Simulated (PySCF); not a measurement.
Electron correlation in At(2+) (astatine, charge +2)

[Xe] 4f14 5d10 6s1 6p4, high-spin 4P determinant (an excited configuration). Calculation: PySCF 2.14, in aug-cc-pVTZ-PP with one added diffuse shell each of d, f type with ECP60MDF (6s5p5d3f, 67 functions); a scalar-relativistic core potential. Frozen: 5s2 5p6 5d10; 5 electrons correlated.

| level | correlation energy (mhartree) |
| --- | --- |
| CCSD | -96.46 |
| (T) | -9.41 |
| CCSD(T) | -105.87 |

Diagnostics: T1 = 0.018, D1 = 0.0320, largest double amplitude 0.333.

Q: Is a single reference adequate?

A: Not fully. Spin-orbit coupling is strong in this species (close to jj coupling), so the high-spin LS determinant is a model state, not a physical level. A double-excitation amplitude exceeds 0.15, a sign of near-degeneracy.

Spin-orbit coupling is strong in this species, so the high-spin LS determinant is a model state.
